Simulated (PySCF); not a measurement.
Intended: O, charge -1, doublet, PySCF with HF/aug-cc-pVDZ, IEF-PCM(water).

Here is a job for PySCF.
```python
from pyscf import gto, scf, solvent

mol = gto.M(
    atom='''
O     0.00000000    0.00000000    0.00000000
''',
    basis='aug-cc-pvdz',
    charge=-1,
    spin=1,
    verbose=4,
)

mf = scf.UHF(mol)
mf = mf.PCM()
mf.with_solvent.method = 'IEFPCM-SMD'
mf.with_solvent.eps = 78.3553
mf.kernel()
```

Output, abridged:

```
[INPUT] Symbol           X                Y                Z      unit          X                Y                Z       unit  Magmom
[INPUT]  1 O      0.000000000000   0.000000000000   0.000000000000 AA    0.000000000000   0.000000000000   0.000000000000 Bohr   0.0

nuclear repulsion = 0
number of shells = 8
number of NR pGTOs = 35
number of NR cGTOs = 23
basis = aug-cc-pvdz
ecp = {}

******** <class 'pyscf.solvent._attach_solvent.PCMUHF'> ********
method = PCMUHF
initial guess = minao
damping factor = 0
level_shift factor = 0
DIIS = <class 'pyscf.scf.diis.CDIIS'>
diis_start_cycle = 1
diis_space = 8
diis_damp = 0
SCF conv_tol = 1e-09
SCF conv_tol_grad = None
SCF max_cycles = 50
direct_scf = True
direct_scf_tol = 1e-13
number electrons alpha = 5  beta = 4
******** <class 'pyscf.solvent.pcm.PCM'> (In testing) ********

WARN: PCM is an experimental feature. It is still in testing.
Features and APIs may be changed in the future.

lebedev_order = 29 (302 grids per sphere)
eps = 78.3553
frozen = False
Set gradient conv threshold to 3.16228e-05
Traceback (most recent call last):
  File "input.py", line 17, in <module>
  File "<string>", line 2, in kernel
  File "site-packages/pyscf/scf/hf.py", line 2099, in scf
  File "site-packages/pyscf/scf/hf.py", line 132, in kernel
  File "site-packages/pyscf/solvent/_attach_solvent.py", line 88, in get_veff
  File "site-packages/pyscf/solvent/ddcosmo.py", line 764, in kernel
  File "site-packages/pyscf/solvent/pcm.py", line 470, in _get_vind
  File "site-packages/pyscf/solvent/pcm.py", line 445, in build
RuntimeError: Unknown implicit solvent model: IEFPCM-SMD
```

Q: Why isn't this the intended calculation, and what should change?

A: The model's name is misspelt. The program stops before any SCF cycle: `RuntimeError: Unknown implicit solvent model: IEFPCM-SMD`. Mend: 'IEF-PCM'.
```diff
 mf = mf.PCM()
-mf.with_solvent.method = 'IEFPCM-SMD'
+mf.with_solvent.method = 'IEF-PCM'
 mf.with_solvent.eps = 78.3553
```
The mended run converges to -74.91181 Eh.
